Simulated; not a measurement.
A set of 12 reactions (redistribution), with CCSD(T)/CBS values in kJ/mol:

| reaction | ΔE |
| --- | --- |
| `C[Si](F)(Cl)C#N` + `[F][Al]([Cl])[Br]` → `C[Si](Cl)(Cl)C#N` + `[F][Al]([F])[Br]` | 24.3 |
| `FB1CO1` + `C[SiH]1CN1` → `B1CO1` + `C[Si]1(F)CN1` | -29.9 |
| `FB1CO1` + `BO[SiH2]N` → `BOB1CO1` + `N[SiH2]F` | -20.7 |
| `N[SiH](F)F` + `C[SiH2]N[SiH2]F` → `F[SiH2]N[SiH](F)F` + `C[SiH2]N` | 8.5 |
| `C[SiH2][Se]C` + `CO[CH2][ZnH]` → `CO[SiH2][Se]C` + `C[CH2][ZnH]` | -132.6 |
| `[F][Ge][F]` + `CC(C)(C)[O][Ga]([F])[Cl]` → `CC(C)(C)[O][Ge][F]` + `[F][Ga]([F])[Cl]` | 11.6 |
| `CO[SiH2]S[SiH3]` + `F[SiH2][SeH]` → `F[SiH2]S[SiH3]` + `CO[SiH2][SeH]` | 7.5 |
| `OC[SiH](F)S` + `O[Si]O[SiH3]` → `OC[SiH](O)F` + `[SiH3]O[Si]S` | 4.9 |
| `NB(O)F` + `[OH][SnH2][OH]` → `OB(O)F` + `[NH2][SnH2][OH]` | 2.0 |
| `OC[SiH](F)F` + `CC(F)=[Se]` → `C[Si](F)(F)CO` + `FC=[Se]` | -28.5 |
| `C[O][Al]([OH])[O][SiH3]` + `[OH][Al]([F])[Cl]` → `C[O][Al]([OH])[Cl]` + `[OH][Al]([F])[O][SiH3]` | -2.2 |
| `[NH2][W](=[O])(=[O])[OH]` + `C[CH2][Zn][CH3]` → `[CH3][W](=[O])(=[O])[OH]` + `C[CH2][Zn][NH2]` | 38.2 |

Isolated molecules relaxed with PBE0-D4/def2-TZVP; ΔE leaves out vibrations. CCSD(T)/CBS adds triple-zeta CCSD(T) − MP2 to the extrapolated MP2 energy (def2 sets, frozen cores). This one scheme is used for every species. Functionals use def2-TZVPP. Elements past krypton have def2 core potentials. For Br, Ga, Ge, Se, Sn, W outer-core shells are correlated without core-valence functions, which leaves a few kJ/mol of doubt a bond. Scalar relativity is left out up to krypton. Each species was taken in one conformer, which may not be the lowest.

Task: Give the mean, mean absolute and largest difference (level minus CCSD(T)/CBS, kJ/mol) for: PBE-D4, ωB97M-V, B2PLYP, PBE, HF/def2-TZVPP, MP2/def2-TZVPP, SCS-MP2/def2-TZVPP, CCSD/def2-TZVPP, CCSD(T)/def2-TZVPP, HF/def2-QZVPP, MP2/def2-QZVPP, SCS-MP2/def2-QZVPP, HF/CBS(def2), MP2/CBS(def2). (Best estimate.)

Result: The calculation gave: 
| level | mean | mean absolute | largest |
| --- | --- | --- | --- |
| PBE-D4 | 3.4 | 4.0 | 12.5 |
| ωB97M-V | 1.6 | 1.9 | 5.6 |
| B2PLYP | 0.8 | 1.9 | 4.5 |
| PBE | 3.4 | 4.0 | 14.1 |
| HF/def2-TZVPP | 0.1 | 4.5 | 14.6 |
| MP2/def2-TZVPP | -0.5 | 2.1 | -4.4 |
| SCS-MP2/def2-TZVPP | -0.4 | 1.5 | -4.3 |
| CCSD/def2-TZVPP | 0.1 | 1.6 | -3.5 |
| CCSD(T)/def2-TZVPP | 0.3 | 1.7 | 4.5 |
| HF/def2-QZVPP | -0.3 | 4.3 | 13.8 |
| MP2/def2-QZVPP | -0.9 | 1.6 | -5.7 |
| SCS-MP2/def2-QZVPP | -0.7 | 1.3 | -3.9 |
| HF/CBS(def2) | -0.3 | 4.3 | 13.7 |
| MP2/CBS(def2) | -0.9 | 1.8 | -6.3 |

The largest T1 diagnostic in the set is 0.023, for `[CH3][W](=[O])(=[O])[OH]` (customary mark 0.02).

CCSD(T)/CBS is a level of theory with its own doubt, and the functionals carry their triple-zeta basis error, so these figures describe this set and don't rank the functionals.

Wall-clock times of runs on species here (3 to 17 atoms): PBE-D4/def2-TZVPP single point (47 runs), 0.5 to 12 s each on 2 to 4 threads, plus one NVIDIA H100 GPU for 4 of the runs; CCSD(T)/def2-QZVPP single point (7 runs), 3 to 14 s each on 2 threads, plus one NVIDIA H100 GPU for 6 of the runs; MP2/def2-QZVPP single point (36 runs), 2.9 to 52 s each on 2 to 4 threads, plus one NVIDIA H100 GPU for 6 of the runs; PBE0-D4/def2-TZVP vibrational analysis (41 runs), 3.8 s to 8.5 min each on 2 to 4 threads, plus one NVIDIA H100 GPU for 5 of the runs. They ran on various AMD EPYC, Arm Neoverse and Intel Xeon processors (where recorded). Some hosts and some GPUs were shared with other jobs. The program was a development build.
